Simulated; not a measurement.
Born–Oppenheimer molecular dynamics of BClF₂H₂S (7 atoms, charge 0, multiplicity 1). It starts at the highest image of a converged band. Of that band: Neighbouring images differ by up to 1.4 eV, so the band resolves the path poorly. A vibrational analysis at the climbing image gives one clearly imaginary mode, 1607i cm⁻¹: a first-order saddle point.

Computed with RHF/def2-SVP.

| Quantity | Value |
| --- | --- |
| ensemble | NVE (velocity Verlet) |
| time step | 0.5 fs |
| steps asked | 200 |
| starting velocities drawn for | 100 K |
| seed | 2739 |

Frames 2.5 fs apart, positions in Å, forces in eV/Å.

Velocities at 45 fs (Å/ps):

```
B -5.10 19.66 17.63
F 0.05 18.12 -3.85
F -3.20 1.43 -2.10
Cl 2.65 -0.48 0.20
S -0.85 -14.03 -0.79
H 8.31 -28.20 -15.09
H 39.45 -88.02 -43.75
```

```xyz
7
Properties=species:S:1:pos:R:3:forces:R:3 time_fs=45 energy_less_start_eV=-1.684 T=2700
B -0.056 0.327 0.115 0.92 -1.75 1.17
F -0.278 0.290 1.452 0.84 0.90 -2.70
F 1.166 0.151 -0.416 -1.83 1.19 1.33
Cl -1.429 0.220 -0.981 0.12 0.55 0.20
S 0.106 -2.549 0.357 -0.36 0.62 -0.49
H -0.962 -2.990 -0.288 -0.28 0.01 -0.19
H 0.425 -3.726 0.755 0.59 -1.52 0.67
7
Properties=species:S:1:pos:R:3:forces:R:3 time_fs=47.5 energy_less_start_eV=-1.549 T=2495
B -0.066 0.370 0.160 1.51 -2.16 -1.85
F -0.277 0.337 1.440 0.54 0.84 -0.52
F 1.155 0.157 -0.419 -2.19 1.40 1.86
Cl -1.423 0.219 -0.980 0.19 0.65 0.48
S 0.104 -2.585 0.355 0.45 -3.57 0.35
H -0.947 -3.058 -0.330 0.06 0.28 0.05
H 0.529 -3.942 0.651 -0.57 2.55 -0.37
7
Properties=species:S:1:pos:R:3:forces:R:3 time_fs=50 energy_less_start_eV=-1.344 T=2181
B -0.067 0.402 0.194 1.64 -2.35 -4.95
F -0.274 0.386 1.425 0.16 0.78 2.18
F 1.137 0.167 -0.416 -1.95 1.46 2.05
Cl -1.416 0.220 -0.979 0.20 0.71 0.67
S 0.103 -2.627 0.354 0.60 -4.12 0.05
H -0.929 -3.109 -0.369 0.20 0.42 0.18
H 0.603 -4.024 0.530 -0.85 3.10 -0.18
7
Properties=species:S:1:pos:R:3:forces:R:3 time_fs=52.5 energy_less_start_eV=-1.671 T=2682
B -0.060 0.421 0.202 0.95 -2.31 -5.73
F -0.270 0.438 1.417 -0.01 0.79 3.27
F 1.113 0.182 -0.406 -0.97 1.31 1.74
Cl -1.408 0.221 -0.976 0.07 0.71 0.66
S 0.102 -2.677 0.352 0.09 -1.62 -0.14
H -0.901 -3.137 -0.399 -0.12 0.32 0.00
H 0.631 -3.932 0.400 -0.02 0.82 0.20
7
Properties=species:S:1:pos:R:3:forces:R:3 time_fs=55 energy_less_start_eV=-1.659 T=2668
B -0.048 0.427 0.180 -1.00 -1.81 -2.95
F -0.267 0.493 1.419 0.21 0.71 1.71
F 1.086 0.200 -0.392 1.04 0.87 0.73
Cl -1.401 0.224 -0.972 -0.21 0.62 0.44
S 0.102 -2.729 0.351 -1.98 3.36 0.37
H -0.880 -3.146 -0.430 -0.39 0.11 -0.21
H 0.668 -3.809 0.278 2.32 -3.87 -0.08
7
Properties=species:S:1:pos:R:3:forces:R:3 time_fs=57.5 energy_less_start_eV=-1.933 T=3085
B -0.041 0.423 0.142 -3.62 -0.80 1.19
F -0.262 0.549 1.426 0.47 0.41 -0.59
F 1.063 0.222 -0.375 3.86 0.23 -0.72
Cl -1.394 0.228 -0.968 -0.66 0.47 0.03
S 0.099 -2.776 0.350 -0.27 0.08 0.22
H -0.880 -3.147 -0.471 -0.09 -0.02 -0.08
H 0.816 -3.864 0.153 0.31 -0.37 -0.06
7
Properties=species:S:1:pos:R:3:forces:R:3 time_fs=60 energy_less_start_eV=-1.619 T=2605
B -0.054 0.415 0.109 -4.38 0.11 3.93
F -0.257 0.607 1.431 0.43 0.01 -2.02
F 1.052 0.244 -0.360 5.32 -0.12 -1.47
Cl -1.388 0.233 -0.963 -1.33 0.25 -0.51
S 0.094 -2.823 0.349 1.49 -2.48 -0.63
H -0.884 -3.150 -0.516 0.36 -0.06 0.17
H 0.986 -3.953 0.026 -1.89 2.29 0.54
7
Properties=species:S:1:pos:R:3:forces:R:3 time_fs=62.5 energy_less_start_eV=-1.673 T=2689
B -0.090 0.407 0.098 -1.49 0.54 4.47
F -0.249 0.665 1.430 0.11 -0.34 -2.46
F 1.056 0.266 -0.349 3.59 -0.03 -0.94
Cl -1.384 0.238 -0.960 -2.15 0.02 -1.14
S 0.093 -2.874 0.347 1.63 -2.22 -0.77
H -0.869 -3.156 -0.552 0.40 -0.11 0.15
H 1.052 -3.918 -0.070 -2.08 2.14 0.69
7
Properties=species:S:1:pos:R:3:forces:R:3 time_fs=65 energy_less_start_eV=-1.990 T=3174
B -0.134 0.403 0.111 2.45 0.79 3.64
F -0.242 0.722 1.422 -0.30 -0.55 -2.09
F 1.072 0.287 -0.342 0.67 0.07 -0.02
Cl -1.384 0.243 -0.958 -2.76 -0.18 -1.60
S 0.094 -2.929 0.344 -0.25 0.16 0.44
H -0.832 -3.169 -0.581 0.04 -0.14 -0.13
H 1.005 -3.765 -0.130 0.15 -0.15 -0.24
7
Properties=species:S:1:pos:R:3:forces:R:3 time_fs=67.5 energy_less_start_eV=-1.767 T=2838
B -0.164 0.402 0.144 4.61 0.85 1.64
F -0.236 0.777 1.407 -0.64 -0.51 -0.92
F 1.090 0.309 -0.335 -1.30 0.00 0.66
Cl -1.389 0.248 -0.959 -2.62 -0.27 -1.45
S 0.095 -2.984 0.343 -3.05 2.17 2.28
H -0.792 -3.189 -0.617 -0.27 -0.05 -0.24
H 0.978 -3.624 -0.212 3.27 -2.21 -1.98
7
Properties=species:S:1:pos:R:3:forces:R:3 time_fs=70 energy_less_start_eV=-1.956 T=3122
B -0.170 0.406 0.185 4.74 0.58 -1.35
F -0.231 0.830 1.390 -0.81 -0.13 0.91
F 1.105 0.331 -0.325 -2.10 -0.15 1.04
Cl -1.397 0.252 -0.962 -1.78 -0.27 -0.67
S 0.091 -3.035 0.344 0.48 -0.52 -0.59
H -0.766 -3.212 -0.665 -0.16 0.08 0.12
H 1.101 -3.584 -0.384 -0.37 0.41 0.54
7
Properties=species:S:1:pos:R:3:forces:R:3 time_fs=72.5 energy_less_start_eV=-1.643 T=2643
B -0.150 0.413 0.219 3.64 0.21 -3.91
F -0.229 0.884 1.375 -0.85 0.34 2.45
F 1.113 0.353 -0.312 -2.00 -0.33 1.14
Cl -1.409 0.256 -0.966 -0.75 -0.24 0.25
S 0.087 -3.087 0.344 2.20 -1.19 -2.53
H -0.749 -3.230 -0.706 0.02 0.14 0.50
H 1.217 -3.534 -0.531 -2.25 1.07 2.11
```

Of the whole run (100 fs, mean temperature of the second half 2824 K): The conserved energy stayed within 0.61 meV per atom of its start (net change -0.32 meV per atom), so the integration is sound. The kinetic energy rose, since the run started high on the potential surface and went downhill. It ends in pieces (BClF2 + H2S), so much of that is their flight and rotation, not heat. A run of 0.1 ps of so small a system gives no equilibrium averages. The orbitals stay closed-shell, which can raise the energy where a bond breaks towards radicals; this wasn't checked here.

The run took 5.2 min on 1 thread of Arm Neoverse V1 (shared host), peak memory 0.16 GiB.
